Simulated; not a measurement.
Species: No XIV. Configuration: [Hg] 5f7 6p2. Calculated with a radial shooting solver on a logarithmic mesh with Libxc functionals: Dirac Kohn-Sham, relativistic LDA (MacDonald-Vosko exchange, VWN5 correlation), spin-unpolarised, spherical densities, finite nucleus; open shells fill j = l - 1/2 first; Fermi nuclear charge, rms radius 5.9 fm (estimated from 0.836 A^(1/3) + 0.57 fm).

X-ray form factor f0, the Fourier transform of the density (f0(0) = 89):

sin(theta)/lambda (1/angstrom),f0 (electrons)
0.05,88.574
0.1,87.324
0.15,85.331
0.2,82.719
0.25,79.635
0.3,76.240
0.4,69.102
0.5,62.254
0.6,56.204
0.8,46.798
1,40.088
1.25,33.796
1.5,28.756
2,21.080

Timing: the run behind this needed 0.17 s of wall time on one thread (processor not recorded).
